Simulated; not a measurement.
Bh10+, configuration [Rn] 5f11 (the NIST ground configuration). Method: scalar-relativistic Kohn-Sham, exchange-only LDA, spin-polarised, spherical densities, point nucleus; open shells are filled with parallel spins first (spin-orbit coupling, left out, can overturn this in heavy ions); computed with a radial shooting solver on a logarithmic mesh with Libxc functionals.

Normalised radial functions P(r) = r R(r), r in bohr:

```
   r/bohr * 5f up (the largest magnitude, 1.22, reaches the edge; | marks zero)
 0.001298                             *
 0.002015                             *
 0.003129                             *
 0.004819                             *
 0.007483                             *
  0.01162                             *
   0.0179                             *
  0.02779                             *
   0.0428                             |*
  0.06646                             |   *
   0.1032                             |        *
    0.159                             |              *
   0.2468                             |          *
   0.3802                    *        |
   0.5903  *                          |
   0.9166      *                      |
    1.412                    *        |
    2.192                            *|
    3.404                             *
```

5f up: eigenvalue -193.92 eV, 1 radial node at r = 0.325 bohr, <r> = 0.774 bohr, 90 % of the charge inside 1.16 bohr.

Time and hardware: the run behind this needed 0.4 s of wall time on one thread (processor not recorded).
